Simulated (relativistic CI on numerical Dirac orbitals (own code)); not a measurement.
Radial Dirac CI calculation of Te.

Command:

```sh
python run_levels.py task.json out
```

Input:

```
atom Te  Z=52  charge=0  electrons=52
nucleus A=130  rms_radius_fm=4.7423
hamiltonian dirac-coulomb  breit=on  qed=on  c_scale=1
orbitals kli  potential=per-configuration
slater_scale 1
correlation none
mixing on
grid step=0.0125 r_max=201.2
scf mixing=0.4 start=previous max_iterations=20 tolerance=2e-08 node_fill=0.05
configurations
  [Kr] 4d10 5s2 5p4
  [Kr] 4d10 5s2 5p3 5d
end
```

Output:

```
SCF 1: [Kr] 4d10 5s2 5p4
 iter      energy (Ha)   residual   last orbital (Ha)
    1     -6791.141846   9.13e-01     -0.14201
    2     -6793.599536   1.11e-01     -0.32144
    3     -6793.658428   5.56e-02     -0.32431
    4     -6793.676344   1.39e-02     -0.32780
    5     -6793.677991   2.70e-03     -0.33287
    6     -6793.678378   6.95e-04     -0.33444
    7     -6793.678359   3.36e-05     -0.33394
    8     -6793.678362   7.55e-06     -0.33393
    9     -6793.678362   9.17e-07     -0.33394
   10     -6793.678362   1.31e-07     -0.33394
   11     -6793.678362   7.97e-09     -0.33394
SCF 2: [Kr] 4d10 5s2 5p3 5d
 iter      energy (Ha)   residual   last orbital (Ha)
    1     -6793.391440   6.35e-02     -0.07333
    2     -6793.406244   1.00e-02     -0.06986
    3     -6793.409255   4.11e-03     -0.06567
    4     -6793.410398   9.77e-04     -0.06090
    5     -6793.410468   4.39e-04     -0.06085
    6     -6793.410467   8.96e-05     -0.06070
    7     -6793.410465   3.07e-05     -0.06071
    8     -6793.410467   7.78e-06     -0.06071
    9     -6793.410467   3.67e-06     -0.06071
   10     -6793.410467   6.80e-07     -0.06071
   11     -6793.410467   9.71e-08     -0.06071
   12     -6793.410467   1.75e-09     -0.06071
orbital energies (Ha): 4s -6.1481  4p1/2 -4.5613  4p3/2 -4.2100  4d3/2 -1.6809  4d5/2 -1.6279  5s -0.6724  5p1/2 -0.3617  5p3/2 -0.3339
configuration averages (Ha): Dirac-Coulomb, Breit, QED
  5p4                          -6793.678362    5.062437    3.375587
  5p3 5d                       -6793.410467    5.062192    3.375678
levels: no., configuration, term, J, E (cm-1), weight
   1 5p4                    3P   2                0.0  0.95
   2 5p4                    3P   1             4684.8  1.00
   3 5p4                    3P   0             5092.6  0.92
   4 5p4                    1D   2            12642.2  0.95
   5 5p4                    1S   0            27602.9  0.92
   6 5p3 5d                 5D*  4            48613.2  0.96
   7 5p3 5d                 5D*  3            48616.5  0.95
   8 5p3 5d                 5D*  2            48647.8  0.96
   9 5p3 5d                 5D*  1            48662.8  0.96
  10 5p3 5d                 5D*  0            48662.9  0.96
  11 5p3 5d                 3D*  2            52042.8  0.92
  12 5p3 5d                 3D*  1            52461.1  0.98
  13 5p3 5d                 3D*  3            52827.0  0.95
  14 5p3 5d                 3F*  2            62370.8  0.87
lowest total energy -6785.273739 Ha
end: converged
```

Against the reference input this run has: iteration limit 20, start potential previous. The reference run ends at -6785.273739 Ha with Breit and QED terms. The change (iteration limit 20, start potential previous) leaves the energy and the levels as they were.

With so few configurations and no correlation, terms lie too far apart (by 10 to 50 % or more near neutrality), their order can be wrong, and levels of other configurations are missing.
